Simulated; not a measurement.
`[CH3][Nb](=[NH])([OH])[Cl]` + H–F → `[CH3][Nb](=[NH])([F])[Cl]` + H₂O at 500 K and 1 bar (ligand exchange at the Nb–O bond).

Isolated molecules relaxed with PBE0-D4/def2-TZVP; ΔE leaves out vibrations. CBS: MP2 limit from def2 TZ/QZ plus the TZ coupled-cluster correction, frozen cores. This one scheme is used for every species. def2 core potentials past Kr. For Nb outer-core shells are correlated without core-valence functions, which leaves a few kJ/mol of doubt a bond. One conformer a species, not always the lowest.

```csv
species,CCSD(T)/CBS energy (Eh),H − E (kJ/mol),S (J/(mol·K))
`[CH3][Nb](=[NH])([OH])[Cl]`,-687.76706,218.7,459.0
H–F,-100.39570,39.4,188.7
`[CH3][Nb](=[NH])([F])[Cl]`,-711.80026,186.6,437.7
H₂O,-76.37941,73.2,206.3
```

H − E and S are ideal-gas, rigid-rotor, harmonic terms from PBE0-D4/def2-TZVP, for one conformer and one mirror image of each species. 1 Eh = 2625.50 kJ/mol, R = 8.31446 J/(mol·K).

Problem. By hand: ΔE, ΔH, ΔS and ΔG.

Solution. ΔE = (-711.80026) + (-76.37941) − (-687.76706) − (-100.39570) = -0.01691 Eh = -44.4 kJ/mol. Δ(H − E) = 186.6 + 73.2 − 218.7 − 39.4 = 1.7, so ΔH = -42.7 kJ/mol. ΔS = 437.7 + 206.3 − 459.0 − 188.7 = -3.7 J/(mol·K). ΔG = -42.7 − 500 × (-3.7)/1000 = -40.9 kJ/mol.

Problem. By hand: the equilibrium constant, and the temperature at which ΔG would vanish if ΔH and ΔS stayed fixed.

Solution. log₁₀ K = −ΔG/(RT ln 10) = 4.3. ΔG = 0 at ΔH/ΔS = 11541 K, far beyond where these terms or the molecules hold.

The number of gas molecules stays the same, so ΔS is small and ΔH decides. A doubt of 5 kJ/mol in ΔE shifts log₁₀ K by 0.5 here. Other conformers and mirror images would add mixing entropy, several J/(mol·K) or more a flexible species. These are equilibria of isolated gas molecules and say nothing of rates. Largest T1 diagnostic: 0.020 (customary marks: 0.02 for closed shells, 0.045 for open ones).

Wall-clock times of runs on species here (2 to 10 atoms): PBE0-D4/def2-TZVP relaxation (4 runs), 0.76 to 40 s each; PBE0-D4/def2-TZVP vibrational analysis (4 runs), 0.8 s to 3.8 min each. They ran on 2 to 4 threads (processor not recorded). The program was a development build.
